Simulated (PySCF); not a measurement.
29Si chemical shifts

How the numbers were obtained: NMR shieldings at PBE0/pcSseg-1/GIAO, geometry: GFN2-xTB, in PySCF 2.14 (a single conformation, relativity neglected, averaged over atoms made equivalent by symmetry, fast rotation or ring inversion, gas phase).

Shieldings were converted by a linear fit to measured shifts: 29Si: δ = 279.94 − 0.822σ (rms 8.9 ppm, 72 shifts, 25.8 ppm with the 6 outliers that the fit left out vs TMS, solution or neat liquid). A few per cent of atoms miss by over 2 rms, more outside the fitted compound classes.

Problem. Give the 29Si shifts of `C[C@H](C#N)CN[SiH2]P`, `COc1ncnnc1O[SiH3]`, `C=C(F)[Si]1(CF)[SiH2]O[SiH2]1`, `CC[Si@@H](OC)O[SiH2]C`.

Solution. 
```
                                                       compound                                                     environment  δ (ppm)
                                           C[C@H](C#N)CN[SiH2]P                                     silicon bonded to N, P, 2 H    -39.8
                                              COc1ncnnc1O[SiH3]                                        silicon bonded to O, 3 H    -38.2
[CH2:1]=[C:2]([F:3])[Si:4]1([CH2:5][F:6])[SiH2:7][O:8][SiH2:9]1          Si4: silicon bonded to 2 C, 2 Si, in a 4-membered ring     14.0
[CH2:1]=[C:2]([F:3])[Si:4]1([CH2:5][F:6])[SiH2:7][O:8][SiH2:9]1  Si7/9: silicon bonded to O, Si, 2 H, in a 4-membered ring (×2)      0.4
      [CH3:1][CH2:2][Si@@H:3]([O:4][CH3:5])[O:6][SiH2:7][CH3:8]                                Si7: silicon bonded to C, O, 2 H    -26.4
      [CH3:1][CH2:2][Si@@H:3]([O:4][CH3:5])[O:6][SiH2:7][CH3:8]                                Si3: silicon bonded to C, 2 O, H    -30.8
```

Problem. Order these by 29Si shift, lowest first.
A. CN(C)P1(=N[SiH3])C=C1
B. OCc1ncnnc1O[SiH3]
C. O=C(F)/C(=C/[SiH3])C(F)(F)F
D. CN1C=CN(C)P1[SiH3]

Solution. D (-86.8 ppm, silicon bonded to P, 3 H), C (-72.9 ppm, silicon bonded to C, 3 H), A (-59.5 ppm, silicon bonded to N, 3 H), B (-36.4 ppm, silicon bonded to O, 3 H).

Run times: 8 timed runs behind this (PBE0/pcSseg-1 NMR shielding; inputs of 14 to 22 atoms) took 38 s to 1.9 min of wall time each (median 70 s), on one thread of Arm Neoverse N1 or Arm Neoverse V1 (where recorded). Some hosts were shared with other jobs.
